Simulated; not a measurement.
Results of a calculation; reference values are marked as such.
Q: Ra15+, configuration [Xe] 4f14 5d5. Code: a radial shooting solver on a logarithmic mesh with Libxc functionals. Model: scalar-relativistic Kohn-Sham, LDA (Slater exchange, VWN5 correlation), spin-polarised, spherical densities, finite nucleus; open shells are filled with parallel spins first (spin-orbit coupling, left out, can overturn this in heavy ions); Fermi nuclear charge, rms radius 5.7211 fm. Some entries of the table are withheld. Estimate them.

orbital,occ.,eigenvalue (eV),<r> (bohr),<1/r> (bohr^-1)
1s up,1,-104324.5,0.01457,113.4
1s down,1,-104324.5,0.01457,113.4
2s up,1,-19406.43,0.06124,26.70
2s down,1,-19405.41,0.06124,26.70
2p up,3,-16412.31,0.05641,22.82
2p down,3,-16411.42,0.05641,22.82
3s up,1,-5021.564,0.1579,9.877
3s down,1,-5020.998,0.1579,9.877
3p up,3,-4179.917,0.1611,8.773
3p down,3,-4179.323,0.1611,8.773
3d up,5,-3396.381,0.1462,8.183
3d down,5,-3395.565,0.1462,8.183
4s up,1,-1436.643,0.3437,4.300
4s down,1,-1435.610,0.3437,4.299
4p up,3,-1160.497,0.3682,3.823
4p down,3,-1159.449,0.3681,3.823
4d up,5,-865.0047,0.3831,3.455
4d down,5,-863.7821,0.3827,3.456
4f up,7,-545.4177,0.3843,(1)
4f down,7,-544.0649,0.3834,(2)
5s up,1,-504.5496,0.7135,1.947
5s down,1,-499.5965,0.7112,1.957
5p up,3,-417.4010,0.7892,1.717
5p down,3,-411.8450,0.7874,1.724
5d up,5,-318.6138,0.8939,1.478
5d down,0,-312.7887,0.8942,1.479

A: 
(1) 4f up <1/r> (bohr^-1): 3.107
(2) 4f down <1/r> (bohr^-1): 3.111

The calculation behind this took 0.28 s on one thread (processor not recorded).
